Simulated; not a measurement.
All-electron atom: the calcium ion Ca2+ in [He] 2s2 2p5.75 3s2 3p6 4p0.25 (fractional occupations, a model configuration).

All-electron calculation, scalar-relativistic Kohn-Sham, PBEsol, spin-polarised, spherical densities, finite nucleus; open shells are filled with parallel spins first; Fermi nuclear charge, rms radius 3.4776 fm. Program: a radial shooting solver on a logarithmic mesh with Libxc functionals.

Energy parts (Ry):
part                       energy
total                 -1351.30185
kinetic                1360.39157
electron-nucleus      -3184.15336
Hartree                 541.19568
exchange-correlation    -68.73574

Orbitals (lengths in bohr, moments of r in powers of bohr; r(90%) holds 90 % of the orbital's charge):
orbital  occ.  eigenvalue (Ry)  r(90%)
1s up       1        -292.1509   0.137
1s down     1        -292.1010   0.137
2s up       1        -32.30221   0.565
2s down     1        -32.21993   0.565
2p up       3        -26.53993   0.537
2p down  2.75        -26.44492   0.537
3s up       1         -4.80158    1.70
3s down     1         -4.79205    1.70
3p up       3         -3.38093    1.89
3p down     3         -3.37096    1.89
3d up       0         -1.33114    2.74
3d down     0         -1.31922    2.70
4s up       0         -1.14831    4.68
4p up    0.25         -0.86887    5.53

The highest occupied level is 4p up at -11.822 eV. The configuration is held as typed, so some empty levels lie below it. The electron density at the nucleus is 6180 e/bohr^3 (large components only). Summed over all electrons, <r^2> = 18.74 bohr^2, which gives a Langevin (diamagnetic) susceptibility term of -14.8 x 10^-6 cm^3/mol. The spin density at the nucleus is -0.1211 e/bohr^3 (1s -0.6228, 2s 0.4336, 3s 0.0681).

Timing: the run behind this took 0.09 s of wall time on one thread (processor not recorded).
